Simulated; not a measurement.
`B[SiH2]B(C)[SiH3]` + NH₃ → `B[SiH2]N` + `CB[SiH3]`  (cleavage of the Si–B bond)

Isolated molecules relaxed with PBE0-D4/def2-TZVP; ΔE leaves out vibrations. CBS: MP2 limit from def2 TZ/QZ plus the TZ coupled-cluster correction, frozen cores. This one scheme is used for every species. Functionals use def2-TZVPP. B3LYP here is the variant with VWN-RPA as its local correlation; programs differ in this. One conformer a species, not always the lowest.

| level | ΔE (kJ/mol) | difference from CCSD(T)/CBS |
| --- | --- | --- |
| PBE-D4 | -19.8 | 20.9 |
| r2SCAN-D4 | -33.3 | 7.4 |
| PBE0-D4 | -29.8 | 10.9 |
| B3LYP-D4 | -40.9 | -0.2 |
| ωB97X-V | -46.2 | -5.5 |
| ωB97M-V | -46.7 | -6.0 |
| B2PLYP | -49.8 | -9.1 |
| PBE | -26.2 | 14.5 |
| r2SCAN | -35.4 | 5.3 |
| PBE0 | -35.8 | 4.9 |
| B3LYP | -50.8 | -10.1 |
| HF/def2-TZVPP | -76.3 | -35.6 |
| MP2/def2-TZVPP | -45.9 | -5.2 |
| SCS-MP2/def2-TZVPP | -52.6 | -11.9 |
| CCSD/def2-TZVPP | -46.8 | -6.1 |
| CCSD(T)/def2-TZVPP | -40.5 | 0.2 |
| HF/def2-QZVPP | -77.3 | -36.6 |
| MP2/def2-QZVPP | -46.4 | -5.7 |
| SCS-MP2/def2-QZVPP | -53.1 | -12.4 |
| HF/CBS(def2) | -77.5 | -36.8 |
| MP2/CBS(def2) | -46.1 | -5.4 |
| CCSD/CBS(def2) | -47.0 | -6.3 |
| CCSD(T)/CBS | -40.7 | 0 |

Largest T1 diagnostic among the species: 0.015.

From PBE to PBE0 (25 % exact exchange), in def2-TZVPP and without D4, ΔE moves by −9.7 kJ/mol. In def2-TZVPP, CCSD(T) changes the Hartree–Fock value by +35.8 kJ/mol (the triples alone add +6.3 kJ/mol) and MP2 changes it by +30.4 kJ/mol.

CCSD(T)/CBS has its own doubt, a few kJ/mol and more with outer-core shells, so smaller differences from it don't rank the levels.

Wall-clock times of runs on species here (4 to 15 atoms): PBE-D4/def2-TZVPP single point (4 runs), 1.1 to 2.7 s each on 2 to 4 threads; wB97X-V/def2-TZVPP single point (4 runs), 1.9 to 9 s each on 2 to 4 threads; CCSD(T)/def2-QZVPP single point, 10 s on 2 threads; PBE0-D4/def2-TZVP vibrational analysis (3 runs), 7.5 s to 1.8 min each on 2 threads. They ran on various AMD EPYC and Arm Neoverse processors (where recorded). Some hosts were shared with other jobs. The program was a development build.
